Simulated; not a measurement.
`C[Te][SiH2]N` + `C[Si](N)(Cl)Cl` → dimethyl telluride + `N[SiH2][Si](N)(Cl)Cl`  (redistribution)

Calculated with an electronic-structure code (gas phase, PBE0-D4/def2-TZVP geometries, no zero-point term in ΔE). CCSD(T)/CBS adds triple-zeta CCSD(T) − MP2 to the extrapolated MP2 energy (def2 sets, frozen cores). DFT in def2-TZVPP. B3LYP here is the variant with VWN-RPA as its local correlation; programs differ in this. Elements past krypton have def2 core potentials. For Te outer-core shells are correlated without core-valence functions, which leaves a few kJ/mol of doubt a bond. Each species was taken in one conformer, which may not be the lowest.

`C[Te][SiH2]N`:

```xyz
11

C     0.577    1.631   -1.123
Te   -0.326    1.738    0.826
Si   -0.952   -0.662    0.845
N     0.440   -1.620    0.555
H    -0.196    1.654   -1.887
H     1.232    2.494   -1.224
H     1.156    0.712   -1.183
H    -1.906   -1.021   -0.237
H    -1.630   -0.843    2.162
H     0.358   -2.521    0.113
H     1.247   -1.560    1.153
```

`C[Si](N)(Cl)Cl`:

```xyz
10

C    -0.066   -0.900    1.108
Si   -0.286   -0.027   -0.502
N     0.801    1.266   -0.667
Cl    0.068   -1.276   -2.089
Cl   -2.270    0.536   -0.639
H    -0.238   -0.210    1.939
H     0.947   -1.297    1.185
H    -0.779   -1.721    1.198
H     0.977    1.655   -1.580
H     0.846    1.975    0.048
```

`C[Te]C`:

Cartesian coordinates in Å:
```
C 1.299 -0.479 -0.736
Te -0.640 -1.258 -0.295
C -1.292 0.494 0.740
H 1.208 0.417 -1.347
H 1.837 -1.246 -1.292
H 1.829 -0.262 0.189
H -1.274 1.349 0.066
H -2.313 0.313 1.072
H -0.654 0.671 1.604
```

`N[SiH2][Si](N)(Cl)Cl`:

Z-matrix (Å, degrees):
```
Si
Si 1 2.332
N 1 1.725 2 104.5
H 1 1.493 2 108.5 3 125.3
H 1 1.486 2 111.4 3 -116.0
Cl 2 2.082 1 105.2 3 -57.3
N 2 1.696 1 111.6 3 66.2
Cl 2 2.053 1 114.0 3 -172.6
H 3 1.009 1 118.5 2 56.3
H 3 1.008 1 119.6 2 -163.4
H 7 1.008 2 119.0 1 -43.4
H 7 1.008 2 121.3 1 169.2
```

```csv
level,ΔE (kcal/mol),difference from CCSD(T)/CBS
PBE-D4,25.3,-2.2
r2SCAN-D4,28.2,0.7
PBE0-D4,27.1,-0.4
B3LYP-D4,26.2,-1.3
ωB97X-V,27.1,-0.4
ωB97M-V,28.8,1.3
B2PLYP,27.4,-0.1
PBE,25.3,-2.2
r2SCAN,28.3,0.8
PBE0,27.2,-0.3
B3LYP,26.2,-1.3
HF/def2-TZVPP,28.9,1.4
MP2/def2-TZVPP,29.3,1.8
SCS-MP2/def2-TZVPP,27.8,0.3
CCSD/def2-TZVPP,27.3,-0.2
CCSD(T)/def2-TZVPP,27.1,-0.4
HF/def2-QZVPP,28.8,1.3
MP2/def2-QZVPP,29.5,2.0
SCS-MP2/def2-QZVPP,28.1,0.6
HF/CBS(def2),28.8,1.3
MP2/CBS(def2),29.7,2.2
CCSD/CBS(def2),27.7,0.2
CCSD(T)/CBS,27.5,0
```

Largest T1 diagnostic among the species: 0.010.

From PBE to PBE0 (25 % exact exchange), in def2-TZVPP and without D4, ΔE moves by +1.8 kcal/mol.

CCSD(T)/CBS has its own doubt, a few kJ/mol and more with outer-core shells, so smaller differences from it don't rank the levels.

Wall times of runs on species here (9 to 12 atoms): PBE-D4/def2-TZVPP single point (4 runs), 2.7 to 9.5 s each on 2 to 4 threads, plus one NVIDIA H100 GPU for one of the runs; B3LYP-D4/def2-TZVPP single point (4 runs), 5.5 to 8.5 s each on 2 to 4 threads, plus one NVIDIA H100 GPU for one of the runs; MP2/def2-QZVPP single point (4 runs), 7 to 34 s each on 2 to 4 threads, plus one NVIDIA H100 GPU for one of the runs; CCSD(T)/def2-TZVPP single point (4 runs), 14 s to 3.8 min each on 2 to 4 threads, plus one NVIDIA H100 GPU for one of the runs. They ran on various AMD EPYC and Arm Neoverse processors (where recorded). Some hosts and some GPUs were shared, so the times are rough. The program was a development build.
